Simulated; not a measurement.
Coupled-cluster run, C₂H₇GeNO, SMILES `[CH3][GeH2]/[N]=C\O`.

```yaml
crystal:
  periodic: [false, false, false]
  atoms:
    - {symbol: C, position_ang: [-1.829750, 0.525485, -0.792488]}
    - {symbol: Ge, position_ang: [-0.519435, -0.663314, 0.006514]}
    - {symbol: N, position_ang: [0.540312, 0.363407, 1.120175]}
    - {symbol: C, position_ang: [1.791457, 0.435167, 1.077241]}
    - {symbol: O, position_ang: [2.665987, -0.190903, 0.263094]}
    - {symbol: H, position_ang: [-2.372433, 1.045369, -0.002391]}
    - {symbol: H, position_ang: [-1.329657, 1.264645, -1.419039]}
    - {symbol: H, position_ang: [-2.538353, -0.035803, -1.402700]}
    - {symbol: H, position_ang: [0.311586, -1.371631, -1.107739]}
    - {symbol: H, position_ang: [-1.167015, -1.750398, 0.879076]}
    - {symbol: H, position_ang: [2.349082, 1.076993, 1.764385]}
    - {symbol: H, position_ang: [2.175018, -0.754415, -0.352031]}
basis:
  gaussian: {orbitals: def2-TZVPP}
correlation: {method: ccsd_t}
```

```sh
$ dft run in.yaml --threads 4 --pin off --events-out ev --progress --plain --max-ram 10444MiB
```

Log, shortened:

```
Functional definition: HF
1635 factors; integrals over basis functions are off by at most 1.2e-3 eV
mean field evaluation 1: about -62161.6644 eV, gradient 4.5e1 eV
mean field evaluation 2: about -62161.9086 eV, gradient 4.5e1 eV
mean field evaluation 4: about -62166.4638 eV, gradient 4.8e0 eV
mean field evaluation 8: about -62166.5471 eV, gradient 4.5e-1 eV
mean field evaluation 16: about -62166.5485 eV, gradient 2.1e-6 eV
mean field -62166.54847696 eV, -2284.5785185281 hartree, gradient 2.1e-6 eV, S^2 0.000000; 0 other end points of the search recorded, 0 dependent functions left out
13 core orbitals not correlated: weight in the atoms' cores, before any rotation towards them, 1.000 or more for the frozen orbitals, at most 0.000 for the correlated occupied ones
reference -62166.54847696 eV, -2284.5785185281 hartree; 20, 20 occupied and 237, 237 virtual orbitals, 1635 factors
second order -28.26555192 eV of doubles, -0.00000000 eV of singles
cycle   1  -28.09536829 eV  change    1.7e-1 eV  update   1.2e-1
cycle   2  -28.88856617 eV  change   -7.9e-1 eV  update   3.7e-2
cycle   3  -29.04529079 eV  change   -1.6e-1 eV  update   1.9e-2
cycle   4  -29.02709229 eV  change    1.8e-2 eV  update   4.7e-3
cycle   5  -29.02668514 eV  change    4.1e-4 eV  update   2.2e-3
cycle   6  -29.02741201 eV  change   -7.3e-4 eV  update   5.9e-4
cycle   7  -29.02706665 eV  change    3.5e-4 eV  update   2.3e-4
cycle   8  -29.02701729 eV  change    4.9e-5 eV  update   7.6e-5
cycle   9  -29.02704101 eV  change   -2.4e-5 eV  update   2.8e-5
perturbative correction -1.20475127 eV, -0.0442737925 hartree
Total energy: -62196.78026923 eV, -2285.6895164024 hartree
```

It took 6.6 min on 4 threads of an Arm Neoverse V1 on a shared host, with 7.4 GiB of host memory at the peak.

The correlation energy is -30.232 eV, 4.0 % of it from (T); the T1 diagnostic reads 0.0130.
